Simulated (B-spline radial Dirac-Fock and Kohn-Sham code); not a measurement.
**Form factor and incoherent scattering function of Fm⁹²⁺**

System: the Fm⁹²⁺ ion in the configuration 1s2 2s2 2p4.

Calculated with a radial atomic solver, using configuration-average Dirac-Fock orbitals. f₀ is the Fourier transform of the spherical electron density, S the Waller-Hartree incoherent function, and s = sin θ/λ.

| s (Å⁻¹) | f₀ | S |
| --- | --- | --- |
| 0 | 8.000 | 0.000 |
| 0.05 | 8.000 | 0.000 |
| 0.1 | 7.999 | 0.002 |
| 0.15 | 7.997 | 0.004 |
| 0.2 | 7.995 | 0.006 |
| 0.25 | 7.992 | 0.010 |
| 0.3 | 7.989 | 0.014 |
| 0.35 | 7.985 | 0.019 |
| 0.4 | 7.981 | 0.025 |
| 0.45 | 7.975 | 0.032 |
| 0.5 | 7.970 | 0.039 |
| 0.6 | 7.956 | 0.057 |
| 0.7 | 7.941 | 0.077 |
| 0.8 | 7.923 | 0.100 |
| 0.9 | 7.902 | 0.127 |
| 1 | 7.879 | 0.156 |
| 1.1 | 7.854 | 0.188 |
| 1.2 | 7.827 | 0.223 |
| 1.4 | 7.766 | 0.301 |
| 1.6 | 7.697 | 0.390 |
| 1.8 | 7.619 | 0.488 |
| 2 | 7.534 | 0.596 |
| 2.5 | 7.289 | 0.900 |
| 3 | 7.006 | 1.244 |
| 3.5 | 6.693 | 1.617 |
| 4 | 6.358 | 2.005 |
| 5 | 5.655 | 2.788 |
| 6 | 4.954 | 3.523 |

f₀ starts at the number of electrons, 8. The sum of ⟨r²⟩ over the electrons is 0.01655 bohr².
